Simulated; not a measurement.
Values are calculated unless marked as measured or tabulated.
Q: These are the eigenvalues of the occupied orbitals of an atom or ion with whole-number occupations (eV). Level of theory: scalar-relativistic Kohn-Sham, BLYP, spin-polarised, spherical densities, finite nucleus; Fermi nuclear charge, rms radius of each element as measured or else 0.836 A^(1/3) + 0.57 fm (a radial shooting solver on a logarithmic mesh with Libxc functionals).

1s: -119811.8

Which element is it, and in what charge state? The configuration may be excited. Open shells, if any, are filled with parallel spins first.

A: Z = 89, actinium, charge +87: Ac87+ in [He]. The 1s level, -4403 hartree, gives Z - s = 93.8 by -(Z - s)^2/2, which with screening and relativity narrows Z to a few neighbours, and with so few levels the electron count can be read from the list.

Timing: the calculation behind this took 0.04 s of wall time on one thread (processor not recorded).
